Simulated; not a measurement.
Compare A (`B[SiH2][SiH](C)N`) with its isomer B (`BN(C)[SiH2][SiH3]`).

Computed with an electronic-structure code on PBE0-D4/def2-TZVP structures; ΔE is electronic, products minus reactants. CCSD(T)/CBS is the MP2 limit (def2-TZVPP, def2-QZVPP) plus CCSD(T) − MP2 in def2-TZVPP, frozen cores. Functionals use def2-TZVPP. B3LYP here is the variant with VWN-RPA as its local correlation; programs differ in this. Each species was taken in one conformer, which may not be the lowest.

**Question.** Which isomer does CCSD(T)/CBS put lower? Give the gap. (Estimate.)

**Answer.** Computed: B, by 81.5 kJ/mol.

**Question.** Give E(B) − E(A) in kJ/mol with B3LYP-D4, B3LYP, CCSD(T)/def2-TZVPP, r2SCAN-D4, CCSD/def2-TZVPP, ωB97M-V, B2PLYP. (An estimate is asked.)

**Answer.** Computed: B3LYP-D4 -84.5, B3LYP -82.4, CCSD(T)/def2-TZVPP -86.7, r2SCAN-D4 -71.7, CCSD/def2-TZVPP -86.0, ωB97M-V -84.5, B2PLYP -85.7. None reverses the order clearly.

Largest T1 diagnostic: 0.014.

Wall-clock times of runs on species here (15 atoms): PBE0-D4/def2-TZVPP single point (2 runs), 1.6 to 4.6 s each; CCSD(T)/def2-TZVPP single point (2 runs), 4.3 to 18 min each. They ran on 4 threads of AMD EPYC 9R45 or Arm Neoverse V1. The hosts were shared, and the program was a development build.
